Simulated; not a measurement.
Results of a calculation; reference values are marked as such.
Fl I, configuration [Rn] 5f14 6d10 7s2 7p2 (a chosen configuration; the ground configuration is not known). Level of theory: scalar-relativistic Kohn-Sham, r2SCAN, spin-polarised, spherical densities, finite nucleus; open shells are filled with parallel spins first (spin-orbit coupling, left out, can overturn this in heavy ions); meta-GGA in the generalised Kohn-Sham scheme; Fermi nuclear charge, rms radius 6.1 fm (estimated from 0.836 A^(1/3) + 0.57 fm) (a radial shooting solver on a logarithmic mesh with Libxc functionals).

Unscreened Slater integrals over Kohn-Sham orbitals (hartree). They are taken over the spin-up orbitals.

integral,value
"F0(7p,7p)",0.25850
"F2(7p,7p)",0.13757
"F0(7p,7s)",0.30524
"G1(7p,7s)",0.14220
"F0(7p,6d)",0.32223
"F2(7p,6d)",0.10168
"G1(7p,6d)",0.046160
"G3(7p,6d)",0.035829
"F0(7p,6p)",0.33189
"F2(7p,6p)",0.069273
"G0(7p,6p)",0.0098795
"G2(7p,6p)",0.013672
"F0(7s,7s)",0.40902
"F0(7s,6d)",0.46567
"G2(7s,6d)",0.15550
"F0(7s,6p)",0.49850
"G1(7s,6p)",0.057904
"F0(6d,6d)",0.58208
"F2(6d,6d)",0.30880
"F4(6d,6d)",0.20727
"F0(6d,6p)",0.66538
"F2(6d,6p)",0.32941
"G1(6d,6p)",0.37273
"G3(6d,6p)",0.23539
"F0(6p,6p)",0.81072
"F2(6p,6p)",0.44438

Derived for the open shells (J is the average intra-shell exchange parameter used in DFT+U). 7p: J = F2/5 = 0.02751 hartree.

Run time: the calculation behind this took 0.65 s (wall time) on one thread (processor not recorded).
